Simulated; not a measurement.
Pa76+, configuration [Ne] 3s2 3p3.

All-electron calculation, non-relativistic Kohn-Sham, TPSS, spin-polarised, spherical densities, point nucleus; open shells are filled with parallel spins first (spin-orbit coupling, left out, can overturn this in heavy ions); meta-GGA in the generalised Kohn-Sham scheme; relativity is left out, which matters for an element this heavy. Program: a radial shooting solver on a logarithmic mesh with Libxc functionals.

Energy parts (hartree):
total: -17629.3556
kinetic: 17628.6935
electron-nucleus: -36454.9926
Hartree: 1380.0590
exchange-correlation: -183.1156

Orbitals (lengths in bohr, moments of r in powers of bohr; r(max) is where P^2 peaks):
orbital	occ.	eigenvalue (hartree)	r(max)	<r^4>
1s up	1	-3861.247	0.01103	3.417e-07
1s down	1	-3860.741	0.01103	3.416e-07
2s up	1	-863.7733	0.05933	0.00005048
2s down	1	-863.4816	0.05934	0.00005031
2p up	3	-846.2151	0.04590	0.00003110
2p down	3	-845.7129	0.04593	0.00003104
3s up	1	-361.0458	0.1535	0.001227
3s down	1	-359.2722	0.1537	0.001236
3p up	3	-354.2277	0.1431	0.001024
3p down	0	-352.4268	0.1432	0.001031

The highest occupied level is 3p up at -9639.0 eV. The spin density at the nucleus is 25.32 e/bohr^3 (1s -18.47, 2s 2.23, 3s 41.56).

The calculation behind this took 0.11 s (wall time) on one thread (processor not recorded).
